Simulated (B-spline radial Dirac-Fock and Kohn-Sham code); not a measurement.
Db⁷⁷⁺: scattering cross sections and density moments

System: dubnium as Db⁷⁷⁺, [Ar] 3d10 (predicted ground configuration).

The computed values come from an atomic code on a B-spline grid: Dirac-Fock orbitals of the configuration average with a finite nucleus.

* Sum of ⟨r⟩: 2.475 bohr
* Sum of ⟨r²⟩: 0.3053 bohr²
* Sum of ⟨1/r⟩: 802.78 per bohr
* Langevin diamagnetic susceptibility: -0.242 × 10⁻⁶ cm³/mol
* Lamb shielding (α²/3)Σ⟨1/r⟩: 14250 ppm

Coherent scattering is the Thomson cross section weighted by f₀², without anomalous dispersion; incoherent scattering is Klein-Nishina weighted by S. The Lamb formula is the non-relativistic shielding expression. Electron correlation is left out. A dash stands where the photon energy is too low for the impulse approximation behind that column.

| hν (keV) | coherent (b) | incoherent (b) | incoherent per electron (b) |
| --- | --- | --- | --- |
| 1 | 521.3 | – | – |
| 2 | 520.5 | – | – |
| 5 | 514.8 | – | – |
| 10 | 495.4 | – | – |
| 20 | 428.9 | – | – |
| 50 | 214.0 | – | – |
| 100 | 84.48 | 7.298 | 0.261 |
| 1000 | 1.629 | 5.642 | 0.201 |

Incoherent scattering overtakes coherent scattering between 100 and 1000 keV.
